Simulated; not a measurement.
H5ISi2 (`[SiH3][SiH2]I`). Charge 0, multiplicity 1. I: def2 effective core potential.

| atom | x (Å) | y (Å) | z (Å) |
| --- | --- | --- | --- |
| Si1 | -0.522 | 1.076 | -0.259 |
| Si2 | 0.653 | -0.847 | 0.351 |
| I3 | -0.583 | -2.782 | -0.507 |
| H4 | 0.183 | 2.290 | 0.235 |
| H5 | -1.883 | 1.021 | 0.334 |
| H6 | -0.624 | 1.132 | -1.740 |
| H7 | 2.015 | -0.888 | -0.239 |
| H8 | 0.760 | -1.001 | 1.824 |

(1) What are the harmonic wavenumbers in cm⁻¹ at PBE0-D4/def2-TZVP (finite differences of forces, unscaled)? (Estimate.)

(2) Is this a minimum?

(3) Give the ideal-gas thermochemistry at 298.15 K and 1 bar (rigid rotor, harmonic oscillator; point group Cs, symmetry number 1).

(4) And at 400, 500, 600, 800 and 1000 K?

Answers

(1) The program gave: 88, 108, 337, 346, 443, 508, 554, 674, 751, 867, 926, 933, 938, 2214, 2224, 2233, 2234, 2244.

(2) Yes, all 18 modes are real.

(3) Zero-point energy 111.4 kJ/mol; H(298) − E = 130.0 kJ/mol; entropy 343.0 J/(mol·K), of which translation 174.2, rotation 116.4, vibration 52.5; G(298) − E = 27.7 kJ/mol. Modes under 100 cm⁻¹ are hindered rotations or soft bends, so the harmonic entropy is rough.

(4) 
| T (K) | H − E (kJ/mol) | S (J/mol/K) | G − E (kJ/mol) |
| --- | --- | --- | --- |
| 400 | 140.3 | 372.8 | -8.8 |
| 500 | 151.8 | 398.3 | -47.3 |
| 600 | 164.3 | 421.0 | -88.3 |
| 800 | 191.6 | 460.2 | -176.6 |
| 1000 | 221.2 | 493.2 | -272.0 |

Wall-clock times of runs on this molecule (8 atoms): PBE0-D4/def2-TZVP relaxation, 28 s; PBE0-D4/def2-TZVP vibrational analysis, 2.3 min. They ran on 2 threads of Arm Neoverse V1. The hosts were shared, and the program was a development build.
